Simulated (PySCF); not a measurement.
Order these species by their calculated properties.

Species are written as SMILES; each is one conformer at its optimised geometry, gas phase, non-relativistic unless stated; the electronic structure was computed with PySCF and density fitting.

The conformers computed, where there is a choice (atom-mapped SMILES and torsion angles):
- `[CH:1]#[C:2][C@@:3]([CH3:4])([C:5]#[C:6][CH3:7])[NH:8][SiH3:9]`: C2–C3–N8–Si9 78°
- `[CH3:1][c:2]1[cH:3][cH:4][cH:5][p:6][c:7]1[CH:8]([CH3:9])[CH3:10]`: P6–C7–C8–C9 77°
- `[CH3:1][CH:2]([CH3:3])[CH2:4][n:5]1[n:6][n:7][cH:8][c:9]1[C:10]#[N:11]`: C1–C2–C4–N5 170°, C2–C4–N5–N6 99°
- `[CH2:1]=[N:2][c:3]1[o:4][cH:5][cH:6][c:7]1[C:8]#[N:9]`: C1–N2–C3–O4 0°
- `[CH2:1]=[CH:2]/[CH:3]=[CH:4]/[CH:5]=[CH:6]\[n:7]1[cH:8][cH:9][cH:10][cH:11]1`: C1–C2–C3–C4 -179°, C3–C4–C5–C6 -174°, C5–C6–N7–C8 31°
- `[CH:1]#[C:2][CH2:3][P@@H+:4]([CH3:5])[c:6]1[cH:7][cH:8][cH:9][o:10]1`: C2–C3–P4–C5 58°, C3–P4–C6–C7 28°
- `[CH3:1][O:2][CH2:3][Si@@H:4]([SiH3:5])[SiH2:6][SiH3:7]`: C1–O2–C3–Si4 175°, O2–C3–Si4–Si5 -78°, C3–Si4–Si6–Si7 -11°
- `[CH3:1][O:2][C@@H:3]([C:4]#[N:5])[S@:6](=[O:7])[O-:8]`: C1–O2–C3–C4 172°, O2–C3–S6–O7 -178°
- `[CH3:1][CH2:2][P:3]([CH3:4])[c:5]1[cH:6][cH:7][cH:8][cH:9][cH:10]1`: C1–C2–P3–C4 171°, C2–P3–C5–C6 52°
- `[CH:1]#[C:2][Si@@H:3]([CH3:4])[O:5][SiH2:6][CH3:7]`: C2–Si3–O5–Si6 9°, Si3–O5–Si6–C7 -8°

Question: Rank by dipole moment, highest first (PBE0/pcSseg-1 at GFN2-xTB geometries).
A. `CC1=CC=CP=C1C(C)C`
B. `CC(C)CN1N=NC=C1C#N`
C. `C=Nc1occc1C#N`
D. `C#C[C@@](C)(C#CC)N[SiH3]`
E. `C=C/C=C/C=C\n1cccc1`

Answer: C (5.51 D), B (2.25 D), A (1.85 D), D (1.28 D), E (1.03 D).

Question: By how much do the two ends of that ranking differ?

Answer: By 4.48 D, between `C=Nc1occc1C#N` and `C=C/C=C/C=C\n1cccc1`.

Question: Rank by smallest rotational constant, highest first (GFN2-xTB).
A. `Cc1cccpc1C(C)C`
B. `COC[Si@@H]([SiH3])[SiH2][SiH3]`
C. `C#CC[P@@H+](C)C1=CC=CO1`
D. `C#C[C@@](C)(C#CC)N[SiH3]`
E. `CO[C@@H](C#N)[S@](=O)[O-]`

Answer: E (0.997 GHz), A (0.729 GHz), D (0.674 GHz), B (0.584 GHz), C (0.533 GHz).

Question: Rank by HOMO energy, lowest first (PBE0/pcSseg-1 at GFN2-xTB geometries).
A. `CC(C)CN1N=NC=C1C#N`
B. `c1n(/C=C\C=C\C=C)ccc1`
C. `CC1=CC=CP=C1C(C)C`
D. `COC[Si@@H]([SiH3])[SiH2][SiH3]`
E. `C#C[C@@](C)(C#CC)N[SiH3]`
F. `C=Nc1occc1C#N`
G. `C#C[Si@@H](C)O[SiH2]C`
H. `CCP(C)c1ccccc1`

Answer: A (-8.20 eV), G (-8.07 eV), D (-7.72 eV), F (-7.13 eV), E (-6.94 eV), C (-6.82 eV), H (-6.62 eV), B (-5.94 eV).

Question: Rank by HOMO–LUMO gap, lowest first (PBE0/pcSseg-1 at GFN2-xTB geometries).
A. `CCP(C)c1ccccc1`
B. `CC1=C(F)CC=C1`
C. `C=C/C=C/C=C\n1cccc1`
D. `C#C[Si@@H](C)O[SiH2]C`
E. `COC[Si@@H]([SiH3])[SiH2][SiH3]`
F. `C#C[C@@](C)(C#CC)N[SiH3]`
G. `C=Nc1occc1C#N`
H. `CC(c1pcccc1C)C`

Answer: C (4.35 eV), G (4.85 eV), H (5.52 eV), B (5.74 eV), A (6.03 eV), E (7.04 eV), F (7.48 eV), D (7.99 eV).

Question: By how much do the two ends of that ranking differ?

Answer: By 3.64 eV, between `C#C[Si@@H](C)O[SiH2]C` and `C=C/C=C/C=C\n1cccc1`.

Timing: 11 timed runs behind this (PBE0/pcSseg-1 NMR shielding; inputs of 12 to 23 atoms) took 16 s to 3.1 min of wall time each (median 50 s), on one thread of various Arm Neoverse and Intel Xeon processors (where recorded). Some hosts were shared with other jobs, which can slow a run.
